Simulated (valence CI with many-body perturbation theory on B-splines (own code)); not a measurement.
## Forbidden lines of Fm¹⁹⁺

Calculated by configuration interaction combined with many-body perturbation theory (CI+MBPT): three valence electrons over a frozen Dirac-Fock core [Xe] 4f14 5d10, radial functions for each j: 7 s, 7 p, 7 d, 7 f, 4 g, 2 h, with the one-electron correlation potential Σ1 (screened to all orders), the two-electron term Σ2, the three-electron term Σ3, Breit, model QED; selected single and double excitations, second order for the rest, scaled by the run's own slope (own B-spline code, finite nucleus).

No measured spectrum was set against this ion. As an estimate, terms of the open shell hold to a few per cent of their energy, and close levels can change places; configurations with another count of f electrons can be misplaced by thousands of cm⁻¹. Excitations out of the core, of the other parity, are not computed and may begin above about 115 eV (a cautious bound); beyond it only levels of the ground parity were kept, without lifetimes.

Lines 1 to 37 of 37 in falling wavelength, among levels below 114.70 eV, chosen from the decays that carry over 1 % of a level's rate. Wavelengths and rates use the calculated energies, so an error of 4000 cm⁻¹ moves a line at 790.8 nm by 32 % and its rate by three times that or more. Electric multipoles are in the length gauge, E1 and E2 with the static RPA response of the core. S is in atomic units (e²a₀⁴ for E2 and M2, e²a₀⁶ for E3), for M1 in squared Bohr magnetons. Weak lines are less certain than strong ones. Lines between different terms over intervals too small for the method are left out, as are lines whose strength nearly cancels. Where a level lies close to another of its J and parity, the split of strength between their lines is uncertain.

Levels are named by their leading jj configuration (3d3/2^4 stands for four electrons in 3d with j = 3/2), which in mixed levels can hold well under half, so a name can repeat and another be missing. Letters in brackets count levels of one name in rising energy.

```
λ vac (nm)                        Upper                        Lower  Type   A (s⁻¹)  S (a.u.)
     790.8          (5f7/2^2 6s) J=13/2  (5f5/2 5f7/2 6s) J=11/2 [b]    M1  7.48e+00  1.92e+00
     790.4  (5f5/2 5f7/2 6s) J=11/2 [b]      (5f5/2 5f7/2 6s) J=13/2    M1  7.05e+00  1.55e+00
     655.9      (5f5/2 5f7/2 6s) J=13/2  (5f5/2 5f7/2 6s) J=11/2 [a]    M1  8.99e+01  1.32e+01
     623.0  (5f5/2 5f7/2 6s) J=11/2 [b]   (5f5/2 5f7/2 6s) J=9/2 [b]    M1  2.08e+01  2.24e+00
     574.4          (5f7/2^2 6s) J=11/2  (5f5/2 5f7/2 6s) J=11/2 [b]    M1  3.68e+01  3.11e+00
     516.8  (5f5/2 5f7/2 6s) J=11/2 [a]           (5f5/2^2 6s) J=9/2    M1  2.39e+02  1.47e+01
     503.4       (5f5/2 5f7/2^2) J=17/2       (5f5/2 5f7/2^2) J=15/2    M1  5.39e+01  4.59e+00
     414.8  (5f5/2 5f7/2 6s) J=11/2 [b]   (5f5/2 5f7/2 6s) J=9/2 [a]    M1  2.64e+01  8.37e-01
     395.3          (5f7/2^2 6s) J=13/2      (5f5/2 5f7/2 6s) J=13/2    M1  6.51e+01  2.09e+00
     381.1           (5f7/2 6s^2) J=7/2           (5f5/2 6s^2) J=5/2    M1  2.09e+02  3.44e+00
     298.9          (5f7/2^2 6s) J=11/2   (5f5/2 5f7/2 6s) J=9/2 [b]    M1  1.87e+02  2.22e+00
     259.7       (5f5/2 5f7/2^2) J=17/2       (5f5/2^2 5f7/2) J=15/2    M1  1.11e+02  1.30e+00
     246.7          (5f7/2^2 6s) J=13/2  (5f5/2 5f7/2 6s) J=11/2 [a]    M1  2.32e+02  1.81e+00
     240.9          (5f7/2^2 6s) J=11/2   (5f5/2 5f7/2 6s) J=9/2 [a]    M1  1.89e+02  1.17e+00
     220.7          (5f7/2^2 6s) J=11/2  (5f5/2 5f7/2 6s) J=11/2 [a]    M1  2.80e+01  1.34e-01
     211.6  (5f5/2 5f7/2 6s) J=11/2 [b]           (5f5/2^2 6s) J=9/2    M1  6.64e+00  2.80e-02
     154.7          (5f7/2^2 6s) J=11/2           (5f5/2^2 6s) J=9/2    M1  2.41e+01  3.96e-02
     113.6           (6s^2 6p1/2) J=1/2           (5f5/2 6s^2) J=5/2    E2  1.76e+02  5.96e-01
     43.79       (5f5/2 6s 6p3/2) J=9/2       (5f7/2 6s 6p1/2) J=9/2    M1  1.08e+04  3.37e-01
     40.76       (5f5/2 6s 6p3/2) J=9/2   (5f7/2 6s 6p1/2) J=7/2 [a]    M1  1.30e+04  3.26e-01
     40.41      (5f7/2 6s 6p3/2) J=11/2       (5f7/2 6s 6p1/2) J=9/2    M1  1.45e+05  4.25e+00
     40.41      (5f7/2 6s 6p3/2) J=11/2       (5f7/2 6s 6p1/2) J=9/2    E2  1.40e+04  1.61e+00
     39.77       (5f5/2 6s 6p3/2) J=9/2   (5f5/2 6s 6p1/2) J=5/2 [b]    E2  1.85e+04  1.65e+00
     39.23       (5f5/2 6s 6p3/2) J=1/2       (5f5/2 6s 6p1/2) J=3/2    M1  1.37e+05  6.14e-01
     38.54       (5f5/2 6s 6p3/2) J=9/2       (5f5/2 6s 6p1/2) J=7/2    M1  1.22e+05  2.59e+00
     38.54       (5f5/2 6s 6p3/2) J=9/2       (5f5/2 6s 6p1/2) J=7/2    E2  1.66e+04  1.26e+00
     37.82      (5f7/2 6s 6p3/2) J=11/2   (5f7/2 6s 6p1/2) J=7/2 [a]    E2  3.15e+04  2.61e+00
     37.07           (6s^2 6p3/2) J=3/2           (6s^2 6p1/2) J=1/2    M1  1.62e+05  1.23e+00
     35.82       (5f5/2 6s 6p3/2) J=9/2           (5f7/2^2 6s) J=5/2    E2  6.93e+03  3.65e-01
     32.39      (5f7/2 6s 6p3/2) J=11/2          (5f7/2^2 6s) J=13/2    E2  7.23e+03  2.76e-01
     31.76       (5f5/2 6s 6p3/2) J=9/2      (5f5/2 5f7/2 6s) J=13/2    E2  5.35e+04  1.54e+00
     31.42       (5f5/2 6s 6p3/2) J=9/2   (5f5/2 5f7/2 6s) J=9/2 [b]    E2  6.99e+03  1.91e-01
     30.29       (5f5/2 6s 6p3/2) J=9/2  (5f5/2 5f7/2 6s) J=11/2 [a]    E2  1.51e+04  3.44e-01
     30.16           (6s^2 6p3/2) J=3/2           (5f7/2 6s^2) J=7/2    E2  1.11e+05  9.92e-01
     29.94      (5f7/2 6s 6p3/2) J=11/2      (5f5/2 5f7/2 6s) J=13/2    E2  5.60e+04  1.44e+00
     28.63      (5f7/2 6s 6p3/2) J=11/2  (5f5/2 5f7/2 6s) J=11/2 [a]    E2  1.05e+04  2.16e-01
     28.61       (5f5/2 6s 6p3/2) J=9/2           (5f5/2^2 6s) J=9/2    E2  1.45e+04  2.47e-01
```

The calculation behind this took 1.9 min (wall time) on one thread of Intel Xeon at 2.3 GHz. The host was shared, so the time is rough.
